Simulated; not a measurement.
Consider the formal exchange of groups at a Zn–Se bond: `[CH3][Zn][Se]C(F)(F)F` + `C=CNC` → `C=C[NH][Zn][CH3]` + `C[Se]C(F)(F)F`.

Calculated with an electronic-structure code (gas phase, PBE0-D4/def2-TZVP geometries, no zero-point term in ΔE). CCSD(T)/CBS adds triple-zeta CCSD(T) − MP2 to the extrapolated MP2 energy (def2 sets, frozen cores). DFT in def2-TZVPP. For Se outer-core shells are correlated without core-valence functions, which leaves a few kJ/mol of doubt a bond. Scalar relativity is left out up to krypton. One conformer a species, not always the lowest.

`[CH3][Zn][Se]C(F)(F)F`:

```xyz
10

C    -2.176   -0.759   -0.809
Zn   -0.782    0.473   -0.283
Se    0.849    2.008    0.329
C     2.123    0.594    0.792
F     2.264    0.456    2.109
F     3.327    0.847    0.288
F     1.738   -0.611    0.315
H    -2.809   -1.008    0.045
H    -2.801   -0.321   -1.590
H    -1.733   -1.679   -1.195
```

`C=CNC`:

Cartesian coordinates in Å:
```
C 0.187 -1.702 -1.024
C 0.062 -0.828 -0.024
N 0.448 0.492 -0.027
C -0.256 1.434 0.807
H 0.578 -1.416 -1.994
H -0.081 -2.739 -0.876
H -0.341 -1.153 0.932
H 0.699 0.847 -0.937
H -1.280 1.647 0.470
H -0.313 1.042 1.825
H 0.297 2.374 0.848
```

`C=C[NH][Zn][CH3]`:

```xyz
12

C     0.135   -2.233    0.210
C    -0.104   -1.502    1.305
N    -0.219   -0.136    1.379
Zn   -0.068    1.018   -0.043
C     0.081    2.256   -1.508
H     0.206   -3.309    0.272
H     0.267   -1.782   -0.771
H    -0.224   -2.024    2.254
H    -0.400    0.199    2.310
H    -0.322    3.234   -1.233
H     1.124    2.387   -1.801
H    -0.476    1.892   -2.374
```

`C[Se]C(F)(F)F`:

```xyz
9

C     1.032    1.046    0.062
Se    0.983   -0.858   -0.315
C    -0.946   -1.044   -0.074
F    -1.343   -0.708    1.156
F    -1.281   -2.315   -0.284
F    -1.644   -0.286   -0.923
H     2.077    1.340   -0.035
H     0.692    1.236    1.077
H     0.431    1.588   -0.665
```

```csv
level,ΔE (eV)
B97M-V,0.55
PBE0-D4,0.63
r2SCAN0-D4,0.63
PBE-QIDH,0.60
revPBE,0.58
r2SCANh,0.60
CCSD/def2-SVP,0.78
SCS-MP2/def2-QZVPP,0.50
```

(1) What does CCSD(T)/CBS give? (Best estimate.)

Largest T1 diagnostic among the species: 0.014.

Answers

(1) The program gave: +0.56 eV. The listed levels differ from it by -0.01, 0.07, 0.07, 0.04, 0.02, 0.04, 0.22, -0.06 eV.

At CCSD(T), def2-SVP lies +0.20 eV from the extrapolated value and def2-TZVPP −0.07 eV. From PBE to PBE0 (25 % exact exchange), in def2-TZVPP and without D4, ΔE moves by +0.06 eV.

Wall-clock times of runs on species here (9 to 12 atoms): PBE0-D4/def2-TZVPP single point (4 runs), 2.8 to 14 s each on 2 to 4 threads; r2SCAN0-D4/def2-TZVPP single point (4 runs), 5.5 to 18 s each on 2 to 4 threads; B97M-V/def2-TZVPP single point (4 runs), 9.5 to 26 s each on 2 to 4 threads; MP2/def2-QZVPP single point (2 runs), 24 to 26 s each on 2 to 4 threads; PBE0-D4/def2-TZVP vibrational analysis (4 runs), 2.2 to 3.2 min each on 2 to 4 threads, plus one NVIDIA H100 GPU for one of the runs; CCSD(T)/def2-TZVPP single point (2 runs), 1.8 to 5.6 min each on 2 to 4 threads. The processor was Arm Neoverse V2 (where recorded). Some hosts and some GPUs were shared, so the times are rough. The program was a development build.
